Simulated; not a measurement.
Db V, 101 electrons, occupied as [Rn] 5f14 6d1 (the NIST ground configuration).

Calculated with a radial shooting solver on a logarithmic mesh with Libxc functionals: scalar-relativistic Kohn-Sham, PBE, spin-unpolarised, spherical densities, point nucleus.

Energy parts (eV):
total: -1075302.88
kinetic: 1366715.10
electron-nucleus: -2812137.96
Hartree: 386531.96
exchange-correlation: -16411.97

Orbitals (lengths in bohr, moments of r in powers of bohr; <r^-3> diverges for s and p1/2; r(90%) holds 90 % of the orbital's charge):
| orbital | occ. | eigenvalue (eV) | <r^2> | r(90%) | <r^-3> |
|---|---|---|---|---|---|
| 1s | 2 | -162417.1 | 0.0001741 | 0.0207 | - |
| 2s | 2 | -32087.14 | 0.002557 | 0.0727 | - |
| 2p | 6 | -25038.89 | 0.002515 | 0.0743 | 85550 |
| 3s | 2 | -8460.335 | 0.01651 | 0.177 | - |
| 3p | 6 | -6562.744 | 0.01901 | 0.192 | 21900 |
| 3d | 10 | -5272.390 | 0.01607 | 0.181 | 2102 |
| 4s | 2 | -2349.068 | 0.07432 | 0.367 | - |
| 4p | 6 | -1734.445 | 0.09125 | 0.408 | 6164 |
| 4d | 10 | -1242.616 | 0.09842 | 0.431 | 552.5 |
| 4f | 14 | -761.6743 | 0.09106 | 0.428 | 128.8 |
| 5s | 2 | -593.5156 | 0.2957 | 0.724 | - |
| 5p | 6 | -393.7906 | 0.3900 | 0.836 | 1660 |
| 5d | 10 | -221.0436 | 0.5164 | 0.977 | 127.2 |
| 6s | 2 | -124.1331 | 1.356 | 1.56 | - |
| 6p | 6 | -75.8993 | 2.141 | 1.98 | 277.4 |
| 5f | 14 | -63.2143 | 0.9434 | 1.38 | 18.15 |
| 6d | 1 | -38.0957 | 4.327 | 2.87 | 12.28 |

The highest occupied level is 6d at -38.096 eV. For comparison, the ionisation energy in NIST's Atomic Spectra Database is 43 eV (theoretical). In exact Kohn-Sham theory the highest level is minus the ionisation energy, but local and semilocal functionals leave it too shallow, through self-interaction and a potential that decays too fast; potentials with the right tail come closer. Summed over all electrons, <r^2> = 44.47 bohr^2, which gives a Langevin (diamagnetic) susceptibility term of -35.2 x 10^-6 cm^3/mol.

Beside tabulated values, note that spin-unpolarised runs miss the spin-polarisation part of the exchange energy of open shells, and scalar-relativistic runs lack spin-orbit coupling.

Timing: the calculation behind this needed 0.23 s of wall time on one thread (processor not recorded).
